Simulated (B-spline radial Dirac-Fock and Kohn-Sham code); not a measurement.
## Magnetic form factor of the 5f shell of Pa⁴⁺

System: Pa⁴⁺, configuration [Rn] 5f1.

Method: Dirac-Fock densities. Computed with a radial B-spline solver. ⟨j_K⟩ is the integral of the 5f radial density with the spherical Bessel function j_K(4πsr), s = sin θ/λ.

Hund's rules give S = 1/2, L = 3, J = 5/2 for 5f1, so g = 0.857, and the dipole approximation is F = ⟨j0⟩ + C₂⟨j2⟩ with C₂ = (2 − g)/g = 1.333.

| s (Å⁻¹) | ⟨j0⟩ | ⟨j2⟩ | ⟨j4⟩ | ⟨j6⟩ | F (dipole) |
| --- | --- | --- | --- | --- | --- |
| 0 | 1.0000 | 0.0000 | 0.0000 | 0.0000 | 1.0000 |
| 0.05 | 0.9598 | 0.0159 | 0.0001 | 0.0000 | 0.9810 |
| 0.1 | 0.8494 | 0.0580 | 0.0016 | 0.0000 | 0.9267 |
| 0.15 | 0.6946 | 0.1120 | 0.0071 | 0.0003 | 0.8439 |
| 0.2 | 0.5257 | 0.1627 | 0.0182 | 0.0014 | 0.7426 |
| 0.25 | 0.3677 | 0.1991 | 0.0343 | 0.0041 | 0.6331 |
| 0.3 | 0.2355 | 0.2168 | 0.0533 | 0.0088 | 0.5246 |
| 0.35 | 0.1344 | 0.2170 | 0.0721 | 0.0157 | 0.4237 |
| 0.4 | 0.0631 | 0.2036 | 0.0883 | 0.0240 | 0.3346 |
| 0.45 | 0.0169 | 0.1815 | 0.1003 | 0.0331 | 0.2589 |
| 0.5 | -0.0098 | 0.1549 | 0.1075 | 0.0421 | 0.1967 |
| 0.6 | -0.0258 | 0.1008 | 0.1087 | 0.0571 | 0.1085 |
| 0.7 | -0.0175 | 0.0563 | 0.0971 | 0.0658 | 0.0576 |
| 0.8 | -0.0029 | 0.0257 | 0.0793 | 0.0680 | 0.0313 |
| 0.9 | 0.0097 | 0.0074 | 0.0601 | 0.0650 | 0.0196 |
| 1 | 0.0179 | -0.0015 | 0.0426 | 0.0584 | 0.0159 |
| 1.1 | 0.0218 | -0.0044 | 0.0281 | 0.0501 | 0.0159 |
| 1.2 | 0.0222 | -0.0037 | 0.0169 | 0.0411 | 0.0172 |
| 1.4 | 0.0175 | 0.0016 | 0.0038 | 0.0248 | 0.0196 |
| 1.6 | 0.0106 | 0.0068 | -0.0009 | 0.0127 | 0.0196 |

Radial moments of the shell: ⟨r²⟩ = 2.231, ⟨r⁴⟩ = 9.107, ⟨r⁶⟩ = 61.95 in powers of bohr.
